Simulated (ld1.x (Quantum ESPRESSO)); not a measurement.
**Cutoff test, samarium, TM semilocal**

```json
{
 "Element": "samarium (Sm)",
 "Generator": "ld1.x (Quantum ESPRESSO) 7.5",
 "Type": "norm-conserving Troullier–Martins (semilocal form)",
 "Functional": "LDA (PZ)",
 "Relativity": "scalar-relativistic",
 "Frozen core": "[Kr] 4d10",
 "Valence charge": "16",
 "Reference configuration": "4f6 5s2 5p6 5d0 6s2 6p0",
 "Partial waves": "5s (bound): rc 1.80 bohr; 5d (bound, empty): rc 2.55 bohr; 4f (bound): rc 1.45 bohr; 5p (bound): rc 2.20 bohr",
 "Local potential": "the p channel",
 "Core correction": "a·sin(br)/r model core inside 0.75 bohr"
}
```

Occupied shells without a wave of their own: 6s. They enter only through the test configuration that unscreens the potential, and ld1.x also counts them in the model core charge.

The pseudo-atom Hamiltonian at the reference potential is diagonalised in spherical Bessel functions j_l(qr) that vanish at 20 bohr, with q² up to the cutoff. All-electron valence levels (Ry): 5s -3.1888, 6s -0.2739, 5d -0.1349, 4f -0.1958, 5p -1.7139, 6p -0.0924.

**Question.** How do the lowest levels (Ry) of each channel move with the cutoff, and are there ghosts?

**Answer.**

| cutoff (Ry) | s #1 | s #2 | s #3 | d #1 | f #1 | p #1 | p #2 | Σ f·Δε (mRy) |
| --- | --- | --- | --- | --- | --- | --- | --- | --- |
| 8 | -2.9430 | -0.2655 | 0.0041 | -0.1095 | 0.0633 | -1.6716 | -0.0888 | 2347.0 |
| 21 | -3.1731 | -0.2862 | 0.0005 | -0.1349 | 0.0633 | -1.7117 | -0.0944 | 1604.8 |
| 50 | -3.1881 | -0.2880 | 0.0001 | -0.1349 | 0.0633 | -1.7139 | -0.0946 | 1558.2 |
| 90 | -3.1888 | -0.2881 | 0.0001 | -0.1349 | 0.0632 | -1.7139 | -0.0946 | 1555.7 |
| 180 | -3.1888 | -0.2881 | 0.0001 | -0.1349 | -0.1951 | -1.7139 | -0.0946 | 6.3 |
| 350 | -3.1888 | -0.2881 | 0.0001 | -0.1349 | -0.1961 | -1.7139 | -0.0946 | 0.0 |
| 400 | -3.1888 | -0.2881 | 0.0001 | -0.1349 | -0.1961 | -1.7139 | -0.0946 | 0.0 |

Result: no extra level below or beside the all-electron valence levels (s, d, f, p tested); the semilocal form is local in each channel, so this says nothing of the separable form that plane-wave codes build from it; 10 mRy is reached at 180 Ry and 1 mRy at 260 Ry.

ld1.x takes every shell without a wave as core, so the model core holds the 6s electrons as well and exchange and correlation see them twice. This cancels in the reference configuration, but the file is broken for other ones, and its errors say nothing about a proper core correction. Its largest configuration-test error is -2256 meV.

Timing: the run behind this took 4.2 s of wall time on one thread (processor not recorded).
